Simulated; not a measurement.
```yaml
crystal:
  periodic: [false, false, false]
  atoms:
    - {symbol: C, position_ang: [-1.554087, 0.232157, 0.248275]}
    - {symbol: Si, position_ang: [0.094332, 0.272954, -0.578624]}
    - {symbol: C, position_ang: [1.475924, -0.525728, 0.346587]}
    - {symbol: F, position_ang: [-0.033453, -0.423448, -2.008845]}
    - {symbol: F, position_ang: [0.483984, 1.793242, -0.867981]}
    - {symbol: H, position_ang: [-1.518237, 0.743491, 1.213208]}
    - {symbol: H, position_ang: [-1.877951, -0.797131, 0.420096]}
    - {symbol: H, position_ang: [-2.305862, 0.726571, -0.371158]}
    - {symbol: H, position_ang: [1.626032, -0.042919, 1.315198]}
    - {symbol: H, position_ang: [2.408089, -0.452575, -0.218238]}
    - {symbol: H, position_ang: [1.266430, -1.583614, 0.522181]}
basis:
  gaussian: {orbitals: cc-pVTZ}
magnetization: {spin_polarized: true, initial_magnetization: 1}
hamiltonian: {xc: {name: CAM-B3LYP}}
accuracy: high
output: {forces: true}
```

```sh
$ dft run in.yaml --threads 4 --pin off --events-out ev --progress --plain --max-ram 10444MiB
```

Shortened log:

```
Error: a molecule whose nuclei and cores have a total charge of 50 cannot have a net charge of 0 together with 1 unpaired electrons
```

In this input the number of unpaired electrons doesn't fit the electron count. The input was rejected before any iteration.
